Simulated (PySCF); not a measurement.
# Spinor energies of Rn⁴⁷⁺ (radon, charge +47)

Start: [Kr] 4d3; 4d3/2 filled at m_j = -1/2, +1/2, +3/2. Calculated with PySCF 2.14 in an uncontracted even-tempered set (16 s from 6.6 bohr⁻², ratio 2.8; 14 p from 8.5 bohr⁻², ratio 2.8; 9 d from 8.5 bohr⁻², ratio 2.8; 3 f from 32 bohr⁻², ratio 3): generalised Hartree-Fock with the X2C-1e Hamiltonian and a Gaussian nucleus; one run each with spin-orbit coupling (SO) switched off, then screened by Boettger's factors.

```json
{"spinor shell": "1s1/2", "electrons": "2", "ε, spin-free (eV)": "-101333.6", "ε, screened SO (eV)": "-101278.3", "weight of nominal j (screened SO)": "1.000", "rms radius, screened SO (bohr)": "0.0169"}
{"spinor shell": "2s1/2", "electrons": "2", "ε, spin-free (eV)": "-20539.4", "ε, screened SO (eV)": "-20519.9", "weight of nominal j (screened SO)": "1.000", "rms radius, screened SO (bohr)": "0.0683"}
{"spinor shell": "2p1/2", "electrons": "2", "ε, spin-free (eV)": "-17804.9", "ε, screened SO (eV)": "-19812.1", "weight of nominal j (screened SO)": "1.000", "rms radius, screened SO (bohr)": "0.0575"}
{"spinor shell": "2p3/2", "electrons": "4", "ε, spin-free (eV)": "-17804.9", "ε, screened SO (eV)": "-17049.9", "weight of nominal j (screened SO)": "1.000", "rms radius, screened SO (bohr)": "0.0663"}
{"spinor shell": "3s1/2", "electrons": "2", "ε, spin-free (eV)": "-6812.2", "ε, screened SO (eV)": "-6804.4", "weight of nominal j (screened SO)": "1.000", "rms radius, screened SO (bohr)": "0.172"}
{"spinor shell": "3p1/2", "electrons": "2", "ε, spin-free (eV)": "-6020.4", "ε, screened SO (eV)": "-6489.6", "weight of nominal j (screened SO)": "1.000", "rms radius, screened SO (bohr)": "0.164"}
{"spinor shell": "3d3/2", "electrons": "4", "ε, spin-free (eV)": "-5264.0", "ε, screened SO (eV)": "-5345.2", "weight of nominal j (screened SO)": "1.000", "rms radius, screened SO (bohr)": "0.157"}
{"spinor shell": "3d5/2", "electrons": "6", "ε, spin-free (eV)": "-5264.0", "ε, screened SO (eV)": "-5202.1", "weight of nominal j (screened SO)": "1.000", "rms radius, screened SO (bohr)": "0.162"}
{"spinor shell": "4s1/2", "electrons": "2", "ε, spin-free (eV)": "-3088.8", "ε, screened SO (eV)": "-3085.6", "weight of nominal j (screened SO)": "1.000", "rms radius, screened SO (bohr)": "0.361"}
{"spinor shell": "4p1/2", "electrons": "2", "ε, spin-free (eV)": "-2796.3", "ε, screened SO (eV)": "-2956.1", "weight of nominal j (screened SO)": "1.000", "rms radius, screened SO (bohr)": "0.356"}
{"spinor shell": "4p3/2", "electrons": "4", "ε, spin-free (eV)": "-2796.3", "ε, screened SO (eV)": "-2732.1", "weight of nominal j (screened SO)": "1.000", "rms radius, screened SO (bohr)": "0.385"}
{"spinor shell": "4d3/2", "electrons": "3", "ε, spin-free (eV)": "-2519.7", "ε, screened SO (eV)": "-2539.1", "weight of nominal j (screened SO)": "0.999", "rms radius, screened SO (bohr)": "0.365"}
```

Task: Where does 3p3/2 lie, and what is the 3p spin-orbit splitting (screened SO)?

Result: At -5836.7 eV, 652.87 eV above 3p1/2.

```
   quantity     spin-free   screened SO
E (hartree)  -21999.39812  -22054.91360
        M_J           3/2           3/2
       ⟨J²⟩         6.751         3.759
       ⟨L²⟩        12.001         7.666
       ⟨S²⟩         3.750         2.169
```

Each row is a mean over spinors that exchange with the open shell spreads, by up to 15.385 eV (4p1/2).

Breit and QED terms are absent; they matter most for the inner s and p1/2 levels.

Densities and radii are taken from the X2C orbitals without a picture-change correction, which distorts them close to the nucleus.

Without spin-orbit coupling the j labels of p, d and f shells carry no meaning; the spin-free column gives the mean over the occupied spinors of each nl shell, and its ⟨J²⟩ belongs to a mixture of degenerate components.

Of two timed runs behind this, the shorter took 7.4 s of wall time and the longer 21 s, on one thread of Arm Neoverse V1. The hosts were shared with other jobs. Work shared with other runs, such as the integrals, isn't counted.
